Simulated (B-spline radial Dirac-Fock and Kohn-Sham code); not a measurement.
Kohn-Sham estimates against Dirac-Fock for the levels of Fm⁷⁺

System: Fm⁷⁺ in the configuration [Rn] 5f7.

The density-functional columns are spherical, spin-unpolarised Dirac-Kohn-Sham results without Breit or QED terms: −ε is minus the orbital energy of the initial state and ΔSCF the difference of two total energies. The reference in the last column comes from Dirac-Fock (average of configuration) total-energy differences with a finite nucleus, the Breit interaction including its frequency dependence, and self-energy and vacuum-polarisation corrections. All numbers are from a radial B-spline solver, in eV; a selection of levels is shown. The Kohn-Sham columns are given as differences from the reference. For the 1s level of heavy atoms much of the gap between ΔSCF and the reference is the Breit and QED part, -991.5 eV here; for other levels the error of the functional can be larger.

```tsv
level	PBE −ε − DF	PBE ΔSCF − DF	LDA −ε − DF	LDA ΔSCF − DF	Dirac-Fock
K (1s)	+206.7	+1103.4	+105.6	+998.4	142041.1
L1 (2s)	-170.2	+6.1	-187.7	-10.9	27708.5
L2 (2p1/2)	-86.7	+147.6	-95.9	+138.5	26764.7
L3 (2p3/2)	-158.3	+12.8	-161.4	+9.9	20990.6
M1 (3s)	-125.7	-70.3	-130.4	-74.8	7340.9
M2 (3p1/2)	-99.0	-38.4	-101.1	-40.5	6911.1
M3 (3p3/2)	-105.2	-54.9	-105.7	-55.3	5541.2
M4 (3d3/2)	-79.9	-19.1	-79.6	-18.8	4880.3
M5 (3d5/2)	-84.0	-26.5	-83.7	-26.1	4620.1
N1 (4s)	-78.2	-52.3	-80.3	-54.4	2084.0
N2 (4p1/2)	-67.1	-40.9	-68.0	-41.8	1884.5
N3 (4p3/2)	-65.6	-42.3	-66.4	-43.0	1509.3
N4 (4d3/2)	-50.4	-26.6	-50.4	-26.7	1196.3
N5 (4d5/2)	-50.1	-27.1	-50.2	-27.1	1129.7
N6 (4f5/2)	-28.5	-4.0	-28.0	-3.5	716.0
N7 (4f7/2)	-29.0	-4.9	-28.5	-4.4	698.1
O1 (5s)	-34.2	-19.7	-33.9	-19.4	579.8
O2 (5p1/2)	-27.9	-13.7	-27.4	-13.2	495.3
O3 (5p3/2)	-28.9	-15.9	-28.9	-15.9	398.5
O4 (5d3/2)	-17.1	-4.8	-17.0	-4.6	271.4
O5 (5d5/2)	-17.1	-5.0	-17.0	-5.0	256.5
O6,7 (5f)	-8.1	+2.3	-7.9	+2.5	116.2
P1 (6s)	-12.1	-3.2	-11.7	-2.8	169.6
P2 (6p1/2)	-7.3	+1.2	-6.9	+1.6	138.6
P3 (6p3/2)	-6.5	+1.1	-6.1	+1.5	117.4
```

Values without a named source are computed, but for edge energies of neutral atoms, which are taken from tables.

Timing: one of the runs behind this took 16 s of wall time on one thread of Arm Neoverse V1. The host was shared with other jobs, which can slow a run.
